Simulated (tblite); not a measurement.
Parent: `[O:1]=[CH:2][C:3]([SiH3:4])([SiH3:5])[SiH3:6]`, C2H10OSi3.

Structures optimised with GFN2-xTB, isolated species. One conformer each, not checked by frequencies here.

```json
{"coordinate of the parent": "O1=C2", "value": "1.213 Å"}
{"coordinate of the parent": "C2–C3", "value": "1.454 Å"}
{"coordinate of the parent": "C3–Si4", "value": "1.909 Å"}
{"coordinate of the parent": "C3–Si5", "value": "1.922 Å"}
{"coordinate of the parent": "C3–Si6", "value": "1.909 Å"}
{"coordinate of the parent": "O1–C2–C3", "value": "122.1°"}
{"coordinate of the parent": "C2–C3–Si4", "value": "108.2°"}
{"coordinate of the parent": "C2–C3–Si5", "value": "102.1°"}
{"coordinate of the parent": "C2–C3–Si6", "value": "108.5°"}
{"coordinate of the parent": "Si4–C3–Si5", "value": "113.6°"}
{"coordinate of the parent": "Si4–C3–Si6", "value": "110.6°"}
{"coordinate of the parent": "Si5–C3–Si6", "value": "113.3°"}
```

**Question.** How does the shared frame change in `[O:1]=[CH:2][C:3]([SiH3:4])([SiH3:5])[SiH2:6][CH:7]([F:8])[F:9]` with O1–C2–C3–Si4 122°, C2–C3–Si6–C7 179°, C3–Si6–C7–F8 175°, C3H10F2OSi3? Atoms pair as O1 = O1, C2 = C2, C3 = C3, Si4 = Si4, Si5 = Si6, Si6 = Si5 (parent first).

**Answer.** 
```csv
parent,relative,value in the relative,change
O1=C2,O1=C2,1.217 Å,+0.004
C2–C3,C2–C3,1.449 Å,-0.005
C3–Si4,C3–Si4,1.914 Å,+0.005
C3–Si5,C3–Si6,1.918 Å,-0.004
C3–Si6,C3–Si5,1.925 Å,+0.016
O1–C2–C3,O1–C2–C3,120.3°,-1.8
C2–C3–Si4,C2–C3–Si4,109.5°,+1.3
C2–C3–Si5,C2–C3–Si6,97.6°,-4.5
C2–C3–Si6,C2–C3–Si5,108.1°,-0.4
Si4–C3–Si5,Si4–C3–Si6,115.8°,+2.2
Si4–C3–Si6,Si4–C3–Si5,110.1°,-0.5
Si5–C3–Si6,Si6–C3–Si5,114.6°,+1.3
```

Of the parent's bonds, C3–Si6 changes most (+0.016 Å). Bonds of the relative outside the shared frame: Si6–C7 1.942, C7–F8 1.363, C7–F9 1.368 Å.

**Question.** How does the shared frame change in `[CH2:1]=[CH:2][SiH2:3][C:4]([SiH3:5])([SiH3:6])[CH:7]=[O:8]` with C1–C2–Si3–C4 125°, C2–Si3–C4–Si5 62°, Si3–C4–C7–O8 1°, C4H12OSi3? Atoms pair as O1 = O8, C2 = C7, C3 = C4, Si4 = Si5, Si5 = Si3, Si6 = Si6 (parent first).

**Answer.** 
```tsv
parent	relative	value in the relative	change
O1=C2	O8=C7	1.212 Å	-0.001
C2–C3	C7–C4	1.455 Å	+0.001
C3–Si4	C4–Si5	1.910 Å	+0.001
C3–Si5	C4–Si3	1.927 Å	+0.005
C3–Si6	C4–Si6	1.911 Å	+0.002
O1–C2–C3	O8–C7–C4	122.6°	+0.5
C2–C3–Si4	C7–C4–Si5	108.5°	+0.3
C2–C3–Si5	C7–C4–Si3	102.0°	-0.1
C2–C3–Si6	C7–C4–Si6	108.1°	-0.4
Si4–C3–Si5	Si5–C4–Si3	114.1°	+0.5
Si4–C3–Si6	Si5–C4–Si6	110.3°	-0.3
Si5–C3–Si6	Si3–C4–Si6	113.3°	0.0
```

Of the parent's bonds, C3–Si5 changes most (+0.005 Å). Bonds of the relative outside the shared frame: C1=C2 1.322, C2–Si3 1.885 Å.

**Question.** How does the shared frame change in `[O:1]=[CH:2][C:3]([SiH3:4])([SiH3:5])[SiH2:6][C:7]([F:8])([F:9])[F:10]` with O1–C2–C3–Si4 113°, C2–C3–Si6–C7 -73°, C3H9F3OSi3? Atoms pair as O1 = O1, C2 = C2, C3 = C3, Si4 = Si4, Si5 = Si6, Si6 = Si5 (parent first).

**Answer.** 
```json
{"parent": "O1=C2", "relative": "O1=C2", "value in the relative": "1.216 Å", "change": "+0.003"}
{"parent": "C2–C3", "relative": "C2–C3", "value in the relative": "1.454 Å", "change": "0.000"}
{"parent": "C3–Si4", "relative": "C3–Si4", "value in the relative": "1.916 Å", "change": "+0.007"}
{"parent": "C3–Si5", "relative": "C3–Si6", "value in the relative": "1.914 Å", "change": "-0.008"}
{"parent": "C3–Si6", "relative": "C3–Si5", "value in the relative": "1.925 Å", "change": "+0.016"}
{"parent": "O1–C2–C3", "relative": "O1–C2–C3", "value in the relative": "119.8°", "change": "-2.3"}
{"parent": "C2–C3–Si4", "relative": "C2–C3–Si4", "value in the relative": "107.7°", "change": "-0.5"}
{"parent": "C2–C3–Si5", "relative": "C2–C3–Si6", "value in the relative": "100.2°", "change": "-1.9"}
{"parent": "C2–C3–Si6", "relative": "C2–C3–Si5", "value in the relative": "110.6°", "change": "+2.1"}
{"parent": "Si4–C3–Si5", "relative": "Si4–C3–Si6", "value in the relative": "111.0°", "change": "-2.6"}
{"parent": "Si4–C3–Si6", "relative": "Si4–C3–Si5", "value in the relative": "110.8°", "change": "+0.2"}
{"parent": "Si5–C3–Si6", "relative": "Si6–C3–Si5", "value in the relative": "115.8°", "change": "+2.5"}
```

Of the parent's bonds, C3–Si6 changes most (+0.016 Å). Bonds of the relative outside the shared frame: Si6–C7 1.943, C7–F8 1.358, C7–F9 1.344, C7–F10 1.345 Å.

**Question.** How does the shared frame change in `[CH:1]#[C:2][SiH2:3][C:4]([SiH3:5])([SiH3:6])[CH:7]=[O:8]` with C2–Si3–C4–Si5 63°, Si3–C4–C7–O8 0°, C4H10OSi3? Atoms pair as O1 = O8, C2 = C7, C3 = C4, Si4 = Si5, Si5 = Si3, Si6 = Si6 (parent first).

**Answer.** 
```
    parent    relative  value in the relative  change
     O1=C2       O8=C7                1.214 Å  +0.001
     C2–C3       C7–C4                1.452 Å  -0.002
    C3–Si4      C4–Si5                1.910 Å  +0.001
    C3–Si5      C4–Si3                1.927 Å  +0.005
    C3–Si6      C4–Si6                1.910 Å  +0.001
  O1–C2–C3    O8–C7–C4                 121.9°    -0.2
 C2–C3–Si4   C7–C4–Si5                 108.8°    +0.6
 C2–C3–Si5   C7–C4–Si3                 101.2°    -0.9
 C2–C3–Si6   C7–C4–Si6                 108.7°    +0.2
Si4–C3–Si5  Si5–C4–Si3                 113.9°    +0.3
Si4–C3–Si6  Si5–C4–Si6                 110.1°    -0.5
Si5–C3–Si6  Si3–C4–Si6                 113.6°    +0.3
```

Of the parent's bonds, C3–Si5 changes most (+0.005 Å). Bonds of the relative outside the shared frame: C1≡C2 1.202, C2–Si3 1.856 Å.

**Question.** How does the shared frame change in `[O:1]=[CH:2][SiH2:3][C:4]([SiH3:5])([SiH3:6])[CH:7]=[O:8]` with O1–C2–Si3–C4 -118°, C2–Si3–C4–Si5 -68°, Si3–C4–C7–O8 120°, C3H10O2Si3? Atoms pair as O1 = O8, C2 = C7, C3 = C4, Si4 = Si3, Si5 = Si5, Si6 = Si6 (parent first).

**Answer.** 
```
    parent    relative  value in the relative  change
     O1=C2       O8=C7                1.212 Å  -0.001
     C2–C3       C7–C4                1.456 Å  +0.002
    C3–Si4      C4–Si3                1.907 Å  -0.002
    C3–Si5      C4–Si5                1.929 Å  +0.007
    C3–Si6      C4–Si6                1.919 Å  +0.010
  O1–C2–C3    O8–C7–C4                 121.6°    -0.5
 C2–C3–Si4   C7–C4–Si3                 107.5°    -0.7
 C2–C3–Si5   C7–C4–Si5                 101.3°    -0.8
 C2–C3–Si6   C7–C4–Si6                 108.9°    +0.4
Si4–C3–Si5  Si3–C4–Si5                 114.1°    +0.5
Si4–C3–Si6  Si3–C4–Si6                 110.9°    +0.3
Si5–C3–Si6  Si5–C4–Si6                 113.5°    +0.2
```

Of the parent's bonds, C3–Si6 changes most (+0.010 Å). Bonds of the relative outside the shared frame: O1=C2 1.204, C2–Si3 1.917 Å.

The numbers are calculated, not measured.

Cost: 6 timed runs behind this (GFN2-xTB geometry optimisation; inputs of 16 to 20 atoms) took 1.1 to 4 s of wall time each (median 2.1 s), on one thread of various Arm Neoverse and Intel Xeon processors. The hosts were shared with other jobs.
